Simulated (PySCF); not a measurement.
Isomers of C5H11FO2Si.

All values: PBE0/pcSseg-1 (PySCF) at GFN2-xTB geometries, gas phase, one conformer each.

(1) Rank by HOMO energy, lowest first.
A. `[CH3:1][O:2]/[CH:3]=[C:4](/[CH2:5][CH2:6][F:7])[SiH2:8][OH:9]` with C1–O2–C3–C4 -178°, C3–C4–C5–C6 -90°, C4–C5–C6–F7 66°, C3–C4–Si8–O9 17°, C4–Si8–O9–H -21°
B. `[CH3:1]/[C:2](=[CH:3]/[CH2:4][OH:5])[O:6][SiH2:7][CH2:8][F:9]` with C2–C3–C4–O5 -113°, C3–C4–O5–H 54°, C1–C2–O6–Si7 -80°, C2–O6–Si7–C8 -62°, O6–Si7–C8–F9 57°
C. `[CH3:1][O:2][Si:3]([F:4])([O:5][CH3:6])[CH:7]1[CH2:8][CH2:9]1` with C1–O2–Si3–F4 -60°, O2–Si3–O5–C6 44°, O2–Si3–C7–C8 -152°
D. `[CH3:1][C:2]([CH3:3])([CH3:4])[O:5][C:6](=[O:7])[SiH2:8][F:9]` with C2–O5–C6–O7 -2°, O5–C6–Si8–F9 -61°
E. `[CH2:1]=[CH:2][CH2:3][Si:4]([F:5])([O:6][CH3:7])[O:8][CH3:9]` with C1–C2–C3–Si4 -110°, C2–C3–Si4–F5 -59°, C3–Si4–O6–C7 -178°, C3–Si4–O8–C9 -61°
F. `[CH3:1][CH:2]([CH3:3])[O:4][C:5](=[O:6])[SiH2:7][CH2:8][F:9]` with C1–C2–O4–C5 153°, C2–O4–C5–O6 0°, O4–C5–Si7–C8 -179°, C5–Si7–C8–F9 180°

(2) Rank by the lowest Hirshfeld charge on any atom, highest value first.
A. `[CH3:1][O:2]/[CH:3]=[C:4](/[CH3:5])[O:6][SiH2:7][CH2:8][F:9]` with C1–O2–C3–C4 141°, C3–C4–O6–Si7 -4°, C4–O6–Si7–C8 -177°, O6–Si7–C8–F9 -179°
B. `[CH3:1][O:2][Si:3]([F:4])([O:5][CH3:6])[CH:7]1[CH2:8][CH2:9]1` with C1–O2–Si3–F4 -60°, O2–Si3–O5–C6 44°, O2–Si3–C7–C8 -152°
C. `[CH3:1][O:2]/[CH:3]=[C:4](/[CH2:5][CH2:6][F:7])[SiH2:8][OH:9]` with C1–O2–C3–C4 -178°, C3–C4–C5–C6 -90°, C4–C5–C6–F7 66°, C3–C4–Si8–O9 17°, C4–Si8–O9–H -21°
D. `[CH3:1]/[C:2](=[CH:3]/[CH2:4][OH:5])[O:6][SiH2:7][CH2:8][F:9]` with C2–C3–C4–O5 -113°, C3–C4–O5–H 54°, C1–C2–O6–Si7 -80°, C2–O6–Si7–C8 -62°, O6–Si7–C8–F9 57°

(3) Rank by the highest Hirshfeld charge on any atom, lowest value first.
A. `[CH3:1][O:2]/[CH:3]=[C:4](/[CH3:5])[O:6][SiH2:7][CH2:8][F:9]` with C1–O2–C3–C4 141°, C3–C4–O6–Si7 -4°, C4–O6–Si7–C8 -177°, O6–Si7–C8–F9 -179°
B. `[CH2:1]=[CH:2][CH2:3][Si:4]([F:5])([O:6][CH3:7])[O:8][CH3:9]` with C1–C2–C3–Si4 -110°, C2–C3–Si4–F5 -59°, C3–Si4–O6–C7 -178°, C3–Si4–O8–C9 -61°
C. `[CH3:1][CH:2]([CH3:3])[O:4][C:5](=[O:6])[SiH2:7][CH2:8][F:9]` with C1–C2–O4–C5 153°, C2–O4–C5–O6 0°, O4–C5–Si7–C8 -179°, C5–Si7–C8–F9 180°
D. `[CH3:1][O:2][CH2:3][C@@H:4]1[CH2:5][CH2:6][O:7][Si@H:8]1[F:9]` with C1–O2–C3–C4 180°, O2–C3–C4–C5 -64°, C3–C4–C5–C6 -159°, C4–C5–C6–O7 36°, C5–C6–O7–Si8 -19°, C6–O7–Si8–F9 -119°
E. `[CH3:1]/[C:2](=[CH:3]/[CH2:4][OH:5])[O:6][SiH2:7][CH2:8][F:9]` with C2–C3–C4–O5 -113°, C3–C4–O5–H 54°, C1–C2–O6–Si7 -80°, C2–O6–Si7–C8 -62°, O6–Si7–C8–F9 57°
F. `[CH3:1][C:2]([CH3:3])([CH3:4])[O:5][C:6](=[O:7])[SiH2:8][F:9]` with C2–O5–C6–O7 -2°, O5–C6–Si8–F9 -61°

Results:

(1) C (-8.11 eV), F (-7.77 eV), D (-7.63 eV), E (-7.24 eV), B (-6.81 eV), A (-6.66 eV).

(2) A (-0.193 e), B (-0.233 e), D (-0.244 e), C (-0.319 e).

(3) C (+0.340 e), A (+0.373 e), E (+0.413 e), F (+0.436 e), D (+0.486 e), B (+0.536 e).

All values together:

```csv
SMILES,μ (D),HOMO (eV),LUMO (eV),lowest IAO charge (e),highest IAO charge (e),lowest Hirshfeld charge (e),highest Hirshfeld charge (e)
CC(C)OC(=O)[SiH2]CF,2.86,-7.77,-0.56,-0.458 (O),+0.715 (Si),-0.252 (O),+0.340 (Si)
CO/C=C(/CCF)[SiH2]O,2.89,-6.66,0.04,-0.802 (O),+1.018 (Si),-0.319 (O),+0.381 (Si)
C/C(=C/CO)O[SiH2]CF,3.08,-6.81,0.08,-0.602 (O),+1.011 (Si),-0.244 (O),+0.413 (Si)
COC[C@@H]1CCO[Si@H]1F,2.90,-7.57,1.03,-0.655 (O),+1.379 (Si),-0.239 (O),+0.486 (Si)
CO[Si](F)(OC)C1CC1,1.48,-8.11,1.27,-0.646 (O),+1.637 (Si),-0.233 (O),+0.529 (Si)
C=CC[Si](F)(OC)OC,1.23,-7.24,0.20,-0.646 (O),+1.645 (Si),-0.233 (O),+0.536 (Si)
CC(C)(C)OC(=O)[SiH2]F,2.07,-7.63,-1.02,-0.538 (F),+1.068 (Si),-0.237 (O),+0.436 (Si)
CO/C=C(/C)O[SiH2]CF,3.95,-6.27,0.79,-0.594 (O),+1.010 (Si),-0.193 (O),+0.373 (Si)
```

Conformers: `[CH3:1][CH:2]([CH3:3])[O:4][C:5](=[O:6])[SiH2:7][CH2:8][F:9]` with C1–C2–O4–C5 153°, C2–O4–C5–O6 0°, O4–C5–Si7–C8 -179°, C5–Si7–C8–F9 180°; `[CH3:1][O:2]/[CH:3]=[C:4](/[CH2:5][CH2:6][F:7])[SiH2:8][OH:9]` with C1–O2–C3–C4 -178°, C3–C4–C5–C6 -90°, C4–C5–C6–F7 66°, C3–C4–Si8–O9 17°, C4–Si8–O9–H -21°; `[CH3:1]/[C:2](=[CH:3]/[CH2:4][OH:5])[O:6][SiH2:7][CH2:8][F:9]` with C2–C3–C4–O5 -113°, C3–C4–O5–H 54°, C1–C2–O6–Si7 -80°, C2–O6–Si7–C8 -62°, O6–Si7–C8–F9 57°; `[CH3:1][O:2][CH2:3][C@@H:4]1[CH2:5][CH2:6][O:7][Si@H:8]1[F:9]` with C1–O2–C3–C4 180°, O2–C3–C4–C5 -64°, C3–C4–C5–C6 -159°, C4–C5–C6–O7 36°, C5–C6–O7–Si8 -19°, C6–O7–Si8–F9 -119°; `[CH3:1][O:2][Si:3]([F:4])([O:5][CH3:6])[CH:7]1[CH2:8][CH2:9]1` with C1–O2–Si3–F4 -60°, O2–Si3–O5–C6 44°, O2–Si3–C7–C8 -152°; `[CH2:1]=[CH:2][CH2:3][Si:4]([F:5])([O:6][CH3:7])[O:8][CH3:9]` with C1–C2–C3–Si4 -110°, C2–C3–Si4–F5 -59°, C3–Si4–O6–C7 -178°, C3–Si4–O8–C9 -61°; `[CH3:1][C:2]([CH3:3])([CH3:4])[O:5][C:6](=[O:7])[SiH2:8][F:9]` with C2–O5–C6–O7 -2°, O5–C6–Si8–F9 -61°; `[CH3:1][O:2]/[CH:3]=[C:4](/[CH3:5])[O:6][SiH2:7][CH2:8][F:9]` with C1–O2–C3–C4 141°, C3–C4–O6–Si7 -4°, C4–O6–Si7–C8 -177°, O6–Si7–C8–F9 -179°.

Time and hardware: 8 timed runs behind this (PBE0/pcSseg-1 NMR shielding; inputs of 20 atoms) needed 34 s to 2.1 min of wall time each (median 59 s), on one thread of various Arm Neoverse and Intel Xeon processors. The hosts were shared, so the times are rough.
